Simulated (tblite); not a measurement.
C7H9P.
Cartesian coordinates in Å at the GFN2-xTB level; atoms count from 1:
```
atom  x, y, z in Å
C1     2.4517    0.5749    0.6144
C2     2.5214   -0.3428   -0.4945
C3     1.4018   -1.0653   -0.6771
P4     0.2177   -0.7740    0.6537
C5    -1.0551    0.2137   -0.2427
C6    -2.3684    0.4610    0.4403
C7    -2.2962   -0.4894   -0.7092
C8     1.2795    0.5479    1.2732
H9     3.2742    1.2305    0.8568
H10    3.3982   -0.4058   -1.1207
H11    1.2583   -1.8128   -1.4391
H12   -0.6480    1.0008   -0.8682
H13   -2.5155    0.0477    1.4276
H14   -2.8442    1.4195    0.2946
H15   -2.3949   -1.5443   -0.4980
H16   -2.7217   -0.1938   -1.6568
H17    1.0343    1.1442    2.1359
```

Calculated harmonic vibrations of the isolated species, GFN2-xTB (tblite), most abundant isotopes, no scaling. The method is semi-empirical: single wavenumbers can be off by several per cent or more. One conformer, not necessarily the lowest.

Harmonic wavenumbers (cm⁻¹): 44.5, 84.9, 134.9, 260.4, 297.6, 376.9, 501.8, 536.0, 663.3, 678.8, 744.3, 762.9, 776.1, 804.1, 826.5, 841.3, 872.9, 881.5, 963.5, 985.8, 1025.8, 1027.6, 1067.6, 1067.7, 1083.5, 1088.7, 1089.8, 1148.9, 1201.2, 1228.1, 1318.4, 1322.6, 1434.0, 1476.6, 1490.9, 1584.8, 3005.3, 3074.5, 3079.4, 3079.6, 3082.5, 3082.6, 3098.9, 3101.3, 3102.1.

A = 4278, B = 1207, C = 1074 MHz; mass 124.044 u (most abundant isotopes); point group Cs, symmetry number 1.

**Question.** Zero-point energy?

**Answer.** ½Σν̃ = 29700 cm⁻¹ = 355.30 kJ/mol.

**Question.** Give the ideal-gas entropy at 273.15 K and 1 bar in the rigid-rotor, harmonic-oscillator model (classical rotation).

**Answer.** Translation 167.16, rotation 117.95, vibration 76.51: S = 361.6 J/(mol K).

**Question.** And Cp and H(273.15 K) − H(0)?

**Answer.** Cp = 123.57 J/(mol K), of which vibrations give 90.32 (their classical limit is 45 R = 374.2); H(273.15 K) − H(0) = 20.24 kJ/mol without the zero-point energy, 11.15 from vibrations.

**Question.** Blend soft modes into free rotors: weight 1/[1 + (100 cm⁻¹/ν̃)⁴] for the oscillator and the rest for a rotor with moment μB/(μ + B), μ = h/(8π²ν), B = 10⁻⁴⁴ kg m². What vibrational entropy results?

**Answer.** 69.25 J/(mol K) in place of 76.51, which changes −T·S at 273.15 K by +1.98 kJ/mol.

**Question.** What must be added to the electronic energy to get the Gibbs energy at 273.15 K and 1 bar?

**Answer.** ZPE + [H(273.15 K) − H(0)] − T·S = 355.30 + 20.24 − 98.77 = 276.77 kJ/mol.

**Question.** How do the functions run with temperature in this model?

**Answer.** 
```json
{"T (K)": "150", "S (J/(mol K))": "304.4", "Cp (J/(mol K))": "75.3", "H − H(0) (kJ/mol)": "8.18", "G − H(0) (kJ/mol)": "-37.48", "ln q(vib)": "2.16"}
{"T (K)": "250", "S (J/(mol K))": "351.1", "Cp (J/(mol K))": "113.3", "H − H(0) (kJ/mol)": "17.49", "G − H(0) (kJ/mol)": "-70.29", "ln q(vib)": "3.88"}
{"T (K)": "298.15", "S (J/(mol K))": "372.9", "Cp (J/(mol K))": "134.8", "H − H(0) (kJ/mol)": "23.46", "G − H(0) (kJ/mol)": "-87.72", "ln q(vib)": "4.75"}
{"T (K)": "400", "S (J/(mol K))": "418.7", "Cp (J/(mol K))": "177.8", "H − H(0) (kJ/mol)": "39.44", "G − H(0) (kJ/mol)": "-128.04", "ln q(vib)": "6.68"}
{"T (K)": "600", "S (J/(mol K))": "503.6", "Cp (J/(mol K))": "240.2", "H − H(0) (kJ/mol)": "81.73", "G − H(0) (kJ/mol)": "-220.42", "ln q(vib)": "10.75"}
{"T (K)": "900", "S (J/(mol K))": "612.5", "Cp (J/(mol K))": "295.6", "H − H(0) (kJ/mol)": "162.88", "G − H(0) (kJ/mol)": "-388.37", "ln q(vib)": "16.84"}
```

q(vib) and H(0) count from the zero-point level.

Hindered rotation and anharmonicity are outside this model. Other conformers, if any are populated, would add a mixing term that is left out.

Hardware: one thread, Arm Neoverse V2 (aarch64), on a shared host. Cost: 0.46 s. The figure is for the frequency step alone.
